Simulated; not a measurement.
Reactions of C2H9ClGeSi (`C[CH2][GeH]([SiH3])[Cl]`).

Isolated molecules relaxed with PBE0-D4/def2-TZVP; ΔE leaves out vibrations. CBS: MP2 limit from def2 TZ/QZ plus the TZ coupled-cluster correction, frozen cores. This one scheme is used for every species. Functionals use def2-TZVPP. B3LYP here is the variant with VWN-RPA as its local correlation; programs differ in this. For Br, Ge outer-core shells are correlated without core-valence functions, which leaves a few kJ/mol of doubt a bond. Scalar relativity is left out up to krypton. Each species was taken in one conformer, which may not be the lowest.

| reaction | B3LYP-D4 (eV) | PBE0-D4 (eV) | CCSD/CBS(def2) (eV) | ωB97M-V (eV) | CCSD(T)/CBS(def2) (eV) |
| --- | --- | --- | --- | --- | --- |
| `C[CH2][GeH]([SiH3])[Cl]` + `C[Si](O)(F)F` → `CCO[Si](C)(F)F` + `[SiH3][GeH2][Cl]` | 0.69 | 0.75 | 0.79 | 0.74 | 0.82 |
| `C[CH2][GeH]([SiH3])[Cl]` + `COB(O)S` → `COB(S)O[SiH3]` + `C[CH2][GeH2][Cl]` | -0.70 | -0.55 | -0.73 | -0.71 | -0.70 |
| `C[CH2][GeH]([SiH3])[Cl]` + `O[Si]S` → `CS[Si]O` + `[CH3][GeH]([SiH3])[Cl]` | -0.06 | -0.08 | -0.03 | -0.05 | -0.04 |
| `C[CH2][GeH]([SiH3])[Cl]` + `BOC[SiH3]` → `[SiH3]BOC[SiH3]` + `C[CH2][GeH2][Cl]` | 0.48 | 0.43 | 0.46 | 0.44 | 0.46 |
| `C[CH2][GeH]([SiH3])[Cl]` + `N=C(N)O` → `N=C(N)O[SiH3]` + `C[CH2][GeH2][Cl]` | -0.63 | -0.49 | -0.67 | -0.65 | -0.64 |
| `C[CH2][GeH]([SiH3])[Cl]` + `CBS` → `CCCBS` + `[SiH3][GeH2][Cl]` | 0.44 | 0.42 | 0.44 | 0.42 | 0.45 |
| `C[CH2][GeH]([SiH3])[Cl]` + `C=C(N)Br` → `C=C(Br)N[SiH3]` + `C[CH2][GeH2][Cl]` | -0.30 | -0.21 | -0.35 | -0.34 | -0.33 |
| `C[CH2][GeH]([SiH3])[Cl]` + `OBOCF` → `FCOBO[SiH3]` + `C[CH2][GeH2][Cl]` | -0.68 | -0.53 | -0.74 | -0.71 | -0.70 |
| `C[CH2][GeH]([SiH3])[Cl]` + `NB(O)O` → `NB(O)O[SiH3]` + `C[CH2][GeH2][Cl]` | -0.73 | -0.59 | -0.78 | -0.76 | -0.74 |
| `C[CH2][GeH]([SiH3])[Cl]` + `O[SiH](O)F` → `CO[SiH](O)F` + `[CH3][GeH]([SiH3])[Cl]` | 0.45 | 0.51 | 0.53 | 0.49 | 0.55 |

Largest T1 diagnostic: 0.015, for `O[Si]S`.

Wall times of runs on species here (5 to 15 atoms): PBE0-D4/def2-TZVPP single point (24 runs), 1.7 to 14 s each on 2 to 4 threads, plus one NVIDIA H100 GPU for 2 of the runs; B97M-V/def2-TZVPP single point (17 runs), 3.7 to 25 s each on 2 to 4 threads; PBE0-D4/def2-TZVP relaxation (24 runs), 16 s to 2 min each on 2 to 4 threads, plus one NVIDIA H100 GPU for 4 of the runs; PBE0-D4/def2-TZVP vibrational analysis (16 runs), 54 s to 3.4 min each on 2 to 4 threads. They ran on various AMD EPYC, Arm Neoverse and Intel Xeon processors (where recorded). Some hosts and some GPUs were shared with other jobs. The program was a development build.
